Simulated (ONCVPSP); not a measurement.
## PBE ONCV dataset for gadolinium (Gd), scalar-relativistic all-electron reference.

gadolinium (Gd), optimised norm-conserving Vanderbilt (ONCV), made with ONCVPSP 4.0.1 (PBE, scalar-relativistic). Core [Kr] 4d10, reference 4f7 5s2 5p6 5d1 6s2. Waves: 5s+6s: rc 1.80 bohr, ncon 3, nbas 6, qcut 5.1 1/bohr, 3 projectors, debl 2 Ha; 5p: rc 1.55 bohr, ncon 4, nbas 7, qcut 4.9 1/bohr, 1 projector; 5d: rc 2.25 bohr, ncon 3, nbas 6, qcut 4.8 1/bohr, 2 projectors, debl 2.9 Ha; 4f: rc 1.25 bohr, ncon 4, nbas 9, qcut 14.4 1/bohr, 2 projectors, debl 0.6 Ha. Local part: polynomial inside 0.90 bohr (lpopt 5, dvloc0 6 Ha). Core correction: none.

All-electron outer shells of the reference configuration (PBE, scalar-relativistic, ld1.x):

| shell | level (eV) | outermost node (bohr) | outermost maximum (bohr) |
| --- | --- | --- | --- |
| 4d | -147.72 | 0.27 | 0.56 |
| 5s | -49.74 | 0.65 | 1.20 |
| 5p | -27.26 | 0.70 | 1.35 |
| 4f | -8.70 | – | 0.56 |
| 6s | -4.13 | 1.60 | 3.37 |
| 5d | -2.53 | 0.79 | 1.95 |

Results:

| Item | Value |
| --- | --- |
| Cutoffs needed | 85 Ha and 93 Ha (the cutoffs (Ha) at which the residual kinetic energy of the hardest occupied pseudo-wave falls to 1 and 0.1 mHa per electron) |
| Ghost test | ghosts flagged at negative energy: s at -16.0 eV, p at -17.3 eV; no localised positive-energy state flagged; a true bound ghost makes a file unfit for plane-wave use |
| Configuration tests | 2 of 4 tests not solved or not reliable |

Generation and tests took about 6.2 s on one core of a shared server CPU.
